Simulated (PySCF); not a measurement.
Compound: C7H5BF2O.
SMILES with atom numbers: `[O:1]=[CH:2][c:3]1[cH:4][cH:5][c:6]([B:7]([F:8])[F:9])[cH:10][cH:11]1` (hydrogens: H12 on C2; H13 on C4; H14 on C5; H15 on C10; H16 on C11)

Geometry (PBE0-D3(BJ)/def2-SVP, Å), atoms numbered from 1 in this order:
```
atom  x, y, z in Å
O1     3.421    0.219    1.424
C2     2.840   -0.307    0.510
C3     1.388   -0.157    0.250
C4     0.612    0.638    1.102
C5    -0.746    0.784    0.856
C6    -1.348    0.142   -0.241
B7    -2.863    0.316   -0.518
F8    -3.623    1.067    0.254
F9    -3.448   -0.280   -1.540
C10   -0.559   -0.654   -1.085
C11    0.802   -0.803   -0.843
H12    3.380   -0.961   -0.222
H13    1.102    1.128    1.947
H14   -1.358    1.403    1.516
H15   -1.022   -1.156   -1.938
H16    1.420   -1.422   -1.501
```

All values: wB97X-D/def2-SVPD (PySCF, non-relativistic), on one gas-phase PBE0-D3(BJ)/def2-SVP geometry that isn't relaxed in the solvent. The solvent is an IEF-PCM continuum (Bondi radii, 1.10 Å for H, scaled by 1.2), and excitations are vertical TDDFT with non-equilibrium linear response and a frozen core. Only the electrostatic response of the medium enters.

```json
{"run": "gas", "E − E(gas) (kcal/mol)": "0.00", "HOMO (eV)": "-9.88", "HOMO–LUMO gap (eV)": "8.89", "dipole (D)": "1.87", "lowest singlet (eV)": "3.75", "static polarisability (au)": "98.1"}
{"run": "P", "E − E(gas) (kcal/mol)": "-6.30", "HOMO (eV)": "-9.62", "HOMO–LUMO gap (eV)": "8.82", "dipole (D)": "2.75", "lowest singlet (eV)": "3.89", "static polarisability (au)": "136.1"}
{"run": "Q", "E − E(gas) (kcal/mol)": "-5.92", "HOMO (eV)": "-9.64", "HOMO–LUMO gap (eV)": "8.82", "dipole (D)": "2.69", "lowest singlet (eV)": "3.88", "static polarisability (au)": "133.4"}
```

Problem. The runs were made in acetone and water. Which run belongs to which solvent?

Solution. P = water, Q = acetone. The dielectric constants are 20.49 (acetone), 78.36 (water), and the energy falls further as ε rises. The optical constants n² used for the excitations are 1.85, 1.78 in the same order. In this model the ground state sees the solvent through ε alone.

Problem. How constant is the ratio of the lowering to (ε − 1)/(2ε + 1)?

Solution. 
```json
{"solvent": "acetone", "(ε − 1)/(2ε + 1)": "0.464", "E − E(gas) (kcal/mol)": "-5.92", "ratio (kcal/mol)": "-12.8", "polarisation term (kcal/mol)": "-7.02"}
{"solvent": "water", "(ε − 1)/(2ε + 1)": "0.490", "E − E(gas) (kcal/mol)": "-6.30", "ratio (kcal/mol)": "-12.9", "polarisation term (kcal/mol)": "-7.56"}
```

The ratio changes by +0.7 % in size from acetone to water. The polarisation term is half the interaction of the solute with the induced surface charges.

Hardware: one thread of an Arm Neoverse V1, shared host. Cost: 91 s. This is the whole response run at wB97X-D/def2-SVPD in water, SCF included.

wB97X-D is run here without its empirical dispersion term; that term would change no orbital, density or response property at a fixed geometry.
